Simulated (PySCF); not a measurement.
PySCF job for Si(F)(Cl)(OMe)(NH2) (CH5ClFNOSi), SMILES O([Si](N)(Cl)F)C, PBE0/def2-TZVP. The structure is a stationary point at B3LYP-D3(BJ)/def2-SVP. This is a generated structure with no PubChem entry under its InChIKey; it may be hypothetical. The values are those of a single conformer.

```python
import numpy as np
from pyscf import gto, scf, dft, lo
from pyscf.data import radii
from pyscf.prop.polarizability import rks as pol

mol = gto.M(
    atom='''
    C    -1.97274280   -0.41315414   -1.33360073
    O    -1.17794999    0.58265546   -0.71996662
    Si    0.29552836    0.32232519   -0.05568820
    N     1.41318316   -0.24745585   -1.20457827
    F     0.68450443    1.74144719    0.60908714
    Cl    0.22669329   -1.06412229    1.46909488
    H    -1.41195806   -0.95478430   -2.11552997
    H    -2.33178445   -1.14772444   -0.59190800
    H    -2.84423164    0.07374665   -1.79560116
    H     2.22232723   -0.78884222   -0.91957560
    H     1.58169897    0.27197807   -2.06076231
    ''',
    basis='def2-TZVP',
    charge=0,
    spin=0,
    max_memory=1600,
    verbose=4,
)
mf = dft.RKS(mol, xc='pbe0').density_fit(auxbasis='def2-universal-jkfit')
mf.grids.level = 3
mf.conv_tol = 1e-10
mf.max_cycle = 100
mf.kernel()
mf.analyze()

# [left out here: the lines that compute and print the populations, bond orders and multipoles]
```

Program output:

```
PySCF version 2.14.0

[INPUT] verbose = 4
[INPUT] num. atoms = 11
[INPUT] num. electrons = 66
[INPUT] charge = 0
[INPUT] spin (= nelec alpha-beta = 2S) = 0
[INPUT] symmetry False subgroup None
[INPUT] Mole.unit = angstrom
[INPUT] Symbol           X                Y                Z      unit          X                Y                Z       unit  Magmom
[INPUT]  1 C     -1.972742800000  -0.413154140000  -1.333600730000 AA   -3.727943606208  -0.780748171830  -2.520140139220 Bohr   0.0
[INPUT]  2 O     -1.177949990000   0.582655460000  -0.719966620000 AA   -2.226002869534   1.101059244382  -1.360539730629 Bohr   0.0
[INPUT]  3 Si     0.295528360000   0.322325190000  -0.055688200000 AA    0.558467662442   0.609106332148  -0.105235446370 Bohr   0.0
[INPUT]  4 N      1.413183160000  -0.247455850000  -1.204578270000 AA    2.670529136247  -0.467623784421  -2.276323025902 Bohr   0.0
[INPUT]  5 F      0.684504430000   1.741447190000   0.609087140000 AA    1.293525903752   3.290858249493   1.151007880595 Bohr   0.0
[INPUT]  6 Cl     0.226693290000  -1.064122290000   1.469094880000 AA    0.428388232377  -2.010899691145   2.776186974201 Bohr   0.0
[INPUT]  7 H     -1.411958060000  -0.954784300000  -2.115529970000 AA   -2.668214032772  -1.804280835035  -3.997772251609 Bohr   0.0
[INPUT]  8 H     -2.331784450000  -1.147724440000  -0.591908000000 AA   -4.406433992020  -2.168884858070  -1.118544010939 Bohr   0.0
[INPUT]  9 H     -2.844231640000   0.073746650000  -1.795601160000 AA   -5.374818834423   0.139360971104  -3.393194421351 Bohr   0.0
[INPUT] 10 H      2.222327230000  -0.788842220000  -0.919575600000 AA    4.199589823863  -1.490695751294  -1.737746034833 Bohr   0.0
[INPUT] 11 H      1.581698970000   0.271978070000  -2.060762310000 AA    2.988977864807   0.513964064188  -3.894276373726 Bohr   0.0

nuclear repulsion = 403.693607148082
number of shells = 90
number of NR pGTOs = 350
number of NR cGTOs = 228
basis = def2-TZVP
ecp = {}


[settings echo left out]
init E= -1020.88606602286
  HOMO = -0.334753378266715  LUMO = -0.0347387809431734  gap/eV = 8.16381
cycle= 1 E= -1020.28151687543  delta_E= 0.605  |g|= 0.871  |ddm|= 2.61
  HOMO = -0.206103551525222  LUMO = 0.0288954184296704  gap/eV = 6.39465
cycle= 2 E= -1020.12817164909  delta_E= 0.153  |g|=  1.3  |ddm|= 1.16
  HOMO = -0.298130115432199  LUMO = 0.0192671745945474  gap/eV = 8.63682
cycle= 3 E= -1020.40937825078  delta_E= -0.281  |g|= 0.112  |ddm|= 0.73
  HOMO = -0.310780731340264  LUMO = 0.0181672297209454  gap/eV = 8.95113
cycle= 4 E= -1020.41140132855  delta_E= -0.00202  |g|= 0.0514  |ddm|= 0.0954
  HOMO = -0.304845084405978  LUMO = 0.0196295949405718  gap/eV = 8.82941
cycle= 5 E= -1020.41185974164  delta_E= -0.000458  |g|= 0.0114  |ddm|= 0.0312
  HOMO = -0.305738683988775  LUMO = 0.0195522911449697  gap/eV = 8.85162
cycle= 6 E= -1020.41188394983  delta_E= -2.42e-05  |g|= 0.003  |ddm|= 0.00946
  HOMO = -0.305702480425385  LUMO = 0.0195481041714061  gap/eV = 8.85052
cycle= 7 E= -1020.411885176  delta_E= -1.23e-06  |g|= 0.000957  |ddm|= 0.00214
  HOMO = -0.305665728892861  LUMO = 0.0195447763781218  gap/eV = 8.84943
cycle= 8 E= -1020.41188533723  delta_E= -1.61e-07  |g|= 0.000225  |ddm|= 0.000626
  HOMO = -0.3056842316697  LUMO = 0.0195414268936007  gap/eV = 8.84984
cycle= 9 E= -1020.41188534377  delta_E= -6.53e-09  |g|= 8.33e-05  |ddm|= 0.00017
  HOMO = -0.305672876499889  LUMO = 0.0195454693344448  gap/eV = 8.84964
cycle= 10 E= -1020.41188534537  delta_E= -1.6e-09  |g|= 1.5e-05  |ddm|= 6.67e-05
  HOMO = -0.30567435141963  LUMO = 0.0195448497795498  gap/eV = 8.84967
cycle= 11 E= -1020.41188534542  delta_E= -5.02e-11  |g|= 1.95e-06  |ddm|= 1.27e-05
  HOMO = -0.305674521967897  LUMO = 0.0195448675452075  gap/eV = 8.84967
Extra cycle  E= -1020.41188534542  delta_E= -4.55e-13  |g|= 2.07e-06  |ddm|= 2.37e-06
converged SCF energy = -1020.41188534542
**** SCF Summaries ****
Total Energy =                       -1020.411885345420387
Nuclear Repulsion Energy =             403.693607148082492
One-electron Energy =                -2213.462594953477947
Two-electron Energy =                  789.357102459974953
Two-electron Coulomb Energy =          871.436936058063111
DFT Exchange-Correlation Energy =      -82.079833598088157
HOMO-LUMO gap [eV] =                     8.849670349229827
**** MO energy ****
MO #1   energy= -101.701625134991  occ= 2
MO #2   energy= -66.3287840284406  occ= 2
MO #3   energy= -24.7592903606753  occ= 2
MO #4   energy= -19.2230233975374  occ= 2
MO #5   energy= -14.3857464184045  occ= 2
MO #6   energy= -10.2793063198165  occ= 2
MO #7   energy= -9.52898112017756  occ= 2
MO #8   energy= -7.26060185498362  occ= 2
MO #9   energy= -7.25594409732054  occ= 2
MO #10  energy= -7.25576927136057  occ= 2
MO #11  energy= -5.39746403112688  occ= 2
MO #12  energy= -3.73378204097964  occ= 2
MO #13  energy= -3.73201763866713  occ= 2
MO #14  energy= -3.73078174388376  occ= 2
MO #15  energy= -1.21416090075994  occ= 2
MO #16  energy= -1.05783597253016  occ= 2
[...]
pop of  1 O 4f-3          0.00010
pop of  1 O 4f-2          0.00024
pop of  1 O 4f-1          0.00003
pop of  1 O 4f+0          0.00016
pop of  1 O 4f+1          0.00025
pop of  1 O 4f+2          0.00024
pop of  1 O 4f+3          0.00017
pop of  2 Si 1s           1.99999
pop of  2 Si 2s           1.99971
pop of  2 Si 3s           0.76691
pop of  2 Si 4s           0.00935
pop of  2 Si 5s           0.00048
pop of  2 Si 2px          1.99990
pop of  2 Si 2py          1.99990
pop of  2 Si 2pz          1.99990
pop of  2 Si 3px          0.55926
pop of  2 Si 3py          0.51551
pop of  2 Si 3pz          0.56582
pop of  2 Si 4px          0.01028
pop of  2 Si 4py          0.01411
pop of  2 Si 4pz          0.01321
pop of  2 Si 5px          0.00243
pop of  2 Si 5py          0.00205
pop of  2 Si 5pz          0.00160
pop of  2 Si 6px          0.00022
pop of  2 Si 6py          0.00013
pop of  2 Si 6pz          0.00012
pop of  2 Si 3dxy         0.01338
pop of  2 Si 3dyz         0.01671
pop of  2 Si 3dz^2        0.01406
pop of  2 Si 3dxz         0.01496
pop of  2 Si 3dx2-y2      0.01769
pop of  2 Si 4dxy         0.00358
pop of  2 Si 4dyz         0.00542
pop of  2 Si 4dz^2        0.00287
pop of  2 Si 4dxz         0.00398
pop of  2 Si 4dx2-y2      0.00450
pop of  2 Si 4f-3         0.00114
pop of  2 Si 4f-2         0.00168
pop of  2 Si 4f-1         0.00162
pop of  2 Si 4f+0         0.00047
pop of  2 Si 4f+1         0.00074
pop of  2 Si 4f+2         0.00227
pop of  2 Si 4f+3         0.00093
pop of  3 N 1s            1.99993
pop of  3 N 2s            1.33075
pop of  3 N 3s            0.00247
pop of  3 N 4s            0.00244
pop of  3 N 5s            0.00016
pop of  3 N 2px           1.44943
pop of  3 N 2py           1.55471
pop of  3 N 2pz           1.37289
pop of  3 N 3px           0.00710
pop of  3 N 3py           0.01417
pop of  3 N 3pz           0.00560
pop of  3 N 4px           0.00121
pop of  3 N 4py           0.00093
pop of  3 N 4pz           0.00135
pop of  3 N 3dxy          0.00181
pop of  3 N 3dyz          0.00237
pop of  3 N 3dz^2         0.00059
pop of  3 N 3dxz          0.00192
pop of  3 N 3dx2-y2       0.00108
pop of  3 N 4dxy          0.00028
pop of  3 N 4dyz          0.00019
pop of  3 N 4dz^2         0.00032
pop of  3 N 4dxz          0.00024
pop of  3 N 4dx2-y2       0.00018
pop of  3 N 4f-3          0.00040
pop of  3 N 4f-2          0.00056
pop of  3 N 4f-1          0.00047
pop of  3 N 4f+0          0.00018
pop of  3 N 4f+1          0.00027
pop of  3 N 4f+2          0.00027
pop of  3 N 4f+3          0.00020
pop of  4 F 1s            1.99997
pop of  4 F 2s            1.84768
pop of  4 F 3s            0.00330
pop of  4 F 4s            0.00054
pop of  4 F 5s            0.00008
pop of  4 F 2px           1.91746
pop of  4 F 2py           1.81230
pop of  4 F 2pz           1.90077
pop of  4 F 3px           0.00199
pop of  4 F 3py           0.00083
pop of  4 F 3pz           0.00191
pop of  4 F 4px           0.00041
pop of  4 F 4py           0.00148
pop of  4 F 4pz           0.00065
pop of  4 F 3dxy          0.00198
pop of  4 F 3dyz          0.00276
pop of  4 F 3dz^2         0.00117
pop of  4 F 3dxz          0.00055
pop of  4 F 3dx2-y2       0.00255
pop of  4 F 4dxy          0.00034
pop of  4 F 4dyz          0.00050
pop of  4 F 4dz^2         0.00020
pop of  4 F 4dxz          0.00010
pop of  4 F 4dx2-y2       0.00047
pop of  4 F 4f-3          0.00006
pop of  4 F 4f-2          0.00004
pop of  4 F 4f-1          0.00005
pop of  4 F 4f+0          0.00003
pop of  4 F 4f+1          0.00000
pop of  4 F 4f+2          0.00007
pop of  4 F 4f+3          0.00006
pop of  5 Cl 1s           1.99999
pop of  5 Cl 2s           1.99975
pop of  5 Cl 3s           1.85882
pop of  5 Cl 4s           0.00172
pop of  5 Cl 5s           0.00018
pop of  5 Cl 2px          1.99994
pop of  5 Cl 2py          1.99993
pop of  5 Cl 2pz          1.99993
pop of  5 Cl 3px          1.92340
pop of  5 Cl 3py          1.76224
pop of  5 Cl 3pz          1.73234
pop of  5 Cl 4px          0.00111
pop of  5 Cl 4py          0.00161
pop of  5 Cl 4pz          0.00160
pop of  5 Cl 5px          0.00019
pop of  5 Cl 5py          0.00051
pop of  5 Cl 5pz          0.00056
pop of  5 Cl 6px          0.00008
pop of  5 Cl 6py          0.00015
pop of  5 Cl 6pz          0.00013
pop of  5 Cl 3dxy         0.00177
pop of  5 Cl 3dyz         0.01032
pop of  5 Cl 3dz^2        0.00425
pop of  5 Cl 3dxz         0.00237
pop of  5 Cl 3dx2-y2      0.00295
pop of  5 Cl 4dxy         0.00024
pop of  5 Cl 4dyz         0.00052
pop of  5 Cl 4dz^2        0.00041
pop of  5 Cl 4dxz         0.00029
pop of  5 Cl 4dx2-y2      0.00022
pop of  5 Cl 4f-3         0.00012
pop of  5 Cl 4f-2         0.00025
pop of  5 Cl 4f-1         0.00069
pop of  5 Cl 4f+0         0.00021
pop of  5 Cl 4f+1         0.00009
pop of  5 Cl 4f+2         0.00051
pop of  5 Cl 4f+3         0.00008
pop of  6 H 1s            0.88207
pop of  6 H 2s            0.00498
pop of  6 H 3s            0.00251
pop of  6 H 2px           0.00040
pop of  6 H 2py           0.00029
pop of  6 H 2pz           0.00053
pop of  7 H 1s            0.87803
pop of  7 H 2s            0.00489
pop of  7 H 3s            0.00255
pop of  7 H 2px           0.00019
pop of  7 H 2py           0.00043
pop of  7 H 2pz           0.00056
pop of  8 H 1s            0.86348
pop of  8 H 2s            0.00531
pop of  8 H 3s            0.00255
pop of  8 H 2px           0.00054
pop of  8 H 2py           0.00028
pop of  8 H 2pz           0.00019
pop of  9 H 1s            0.73019
pop of  9 H 2s            0.00570
pop of  9 H 3s            0.00400
pop of  9 H 2px           0.00077
pop of  9 H 2py           0.00112
pop of  9 H 2pz           0.00039
pop of  10 H 1s           0.73545
pop of  10 H 2s           0.00549
pop of  10 H 3s           0.00391
pop of  10 H 2px          0.00046
pop of  10 H 2py          0.00103
pop of  10 H 2pz          0.00080
 [note: PySCF takes these on meta-Lowdin orbitals]
 ** Mulliken atomic charges  **
charge of    0C =     -0.11807
charge of    1O =     -0.61169
charge of    2Si =      1.43311
charge of    3N =     -0.75446
charge of    4F =     -0.50032
charge of    5Cl =     -0.30948
charge of    6H =      0.10923
charge of    7H =      0.11335
charge of    8H =      0.12764
charge of    9H =      0.25784
charge of   10H =      0.25286
Dipole moment(X, Y, Z, Debye):  0.60621, -1.42604, -2.58058
Mulliken charges [-0.2183 -0.322   0.8082 -0.6195 -0.2993 -0.2483  0.1241  0.1294  0.1368
  0.2555  0.2534] spin [0. 0. 0. 0. 0. 0. 0. 0. 0. 0. 0.]
lowdin charges [-0.358   0.0863 -0.4155 -0.2327  0.013   0.2381  0.1077  0.1094  0.1135
  0.1688  0.1693] spin [0. 0. 0. 0. 0. 0. 0. 0. 0. 0. 0.]
meta_lowdin charges [-0.1181 -0.6117  1.4331 -0.7545 -0.5003 -0.3095  0.1092  0.1134  0.1276
  0.2578  0.2529] spin [0. 0. 0. 0. 0. 0. 0. 0. 0. 0. 0.]
IAO charges [-0.201  -0.6476  1.5856 -0.885  -0.5331 -0.3326  0.1365  0.141   0.1578
  0.2919  0.2865] spin [0. 0. 0. 0. 0. 0. 0. 0. 0. 0. 0.]
bond order C1-O2: Mayer 0.942, Wiberg (Lowdin) 1.501
bond order C1-Si3: Mayer 0.049, Wiberg (Lowdin) 0.198
bond order O2-Si3: Mayer 1.226, Wiberg (Lowdin) 1.569
bond order Si3-N4: Mayer 1.226, Wiberg (Lowdin) 1.554
bond order Si3-F5: Mayer 1.142, Wiberg (Lowdin) 1.687
bond order Si3-Cl6: Mayer 1.125, Wiberg (Lowdin) 1.773
bond order C1-H7: Mayer 0.968, Wiberg (Lowdin) 0.937
bond order C1-H8: Mayer 0.967, Wiberg (Lowdin) 0.938
bond order C1-H9: Mayer 0.967, Wiberg (Lowdin) 0.940
bond order Si3-H10: Mayer 0.027, Wiberg (Lowdin) 0.101
bond order N4-H10: Mayer 0.905, Wiberg (Lowdin) 0.945
bond order Si3-H11: Mayer 0.025, Wiberg (Lowdin) 0.101
bond order N4-H11: Mayer 0.906, Wiberg (Lowdin) 0.944
dipole / D [ 0.6062 -1.426  -2.5806] traceless quadrupole (Buckingham) / D A [[ 6.778   0.2749 -2.2964]
 [ 0.2749 -8.0261 -1.3839]
 [-2.2964 -1.3839  1.2481]]
ESP charges [-0.2574 -0.2489  0.728  -1.0028 -0.2736 -0.1532  0.1264  0.1081  0.1413
  0.3991  0.4328]
Isotropic polarizability 55.7459778428
Polarizability anisotropy 6.28034046373
 [note: PySCF takes this from the diagonal elements only, so it depends on the axes; the rotation-invariant anisotropy also includes the off-diagonal elements (xy 0.85, xz 1.74, yz -3.75 bohr^3) and is larger]
```

The run converged.

Cost: very roughly 90 core-seconds.
